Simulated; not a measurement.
Ni4+, configuration [Ar] 3d6 (the NIST ground configuration). Calculated with a radial shooting solver on a logarithmic mesh with Libxc functionals: non-relativistic Kohn-Sham, exchange-only r2SCAN, spin-polarised, spherical densities, point nucleus; open shells are filled with parallel spins first; meta-GGA in the generalised Kohn-Sham scheme.

Radial electron density D(r) = 4 pi r^2 rho(r):

```
   r/bohr * D(r) (the largest magnitude, 38.1, reaches the edge; | marks zero)
 0.002541 | *
 0.002865 | *
  0.00323 | *
 0.003642 |  *
 0.004107 |   *
  0.00463 |   *
 0.005179 |    *
 0.005839 |      *
 0.006584 |       *
 0.007423 |         *
  0.00837 |           *
 0.009437 |             *
  0.01056 |                *
   0.0119 |                   *
  0.01342 |                      *
  0.01513 |                          *
  0.01706 |                             *
  0.01923 |                                 *
  0.02151 |                                     *
  0.02426 |                                        *
  0.02735 |                                           *
  0.03083 |                                              *
  0.03477 |                                               *
  0.03889 |                                                *
  0.04384 |                                               *
  0.04943 |                                             *
  0.05574 |                                           *
  0.06284 |                                         *
  0.07085 |                                       *
  0.07925 |                                      *
  0.08936 |                                      *
   0.1007 |                                        *
   0.1136 |                                           *
   0.1281 |                                               *
   0.1444 |                                                   *
   0.1615 |                                                      *
   0.1821 |                                                      *
   0.2053 |                                                   *
   0.2315 |                                              *
    0.261 |                                      *
    0.292 |                               *
   0.3292 |                         *
   0.3712 |                      *
   0.4185 |                      *
   0.4718 |                        *
    0.532 |                          *
    0.595 |                            *
   0.6709 |                           *
   0.7564 |                         *
   0.8529 |                     *
   0.9616 |                *
    1.084 |           *
    1.213 |       *
    1.367 |    *
    1.542 | *
    1.738 |*
     1.96 |*
     2.21 *
    2.472 *
    2.787 *
    3.142 *
```

D(r) has 3 maxima, at r = 0.0386, 0.174, 0.624 bohr, and minima at 0.0825, 0.399 bohr, inside which lie 2.11, 10.76 electrons.

Timing: the run behind this needed 0.1 s of wall time on one thread (processor not recorded).
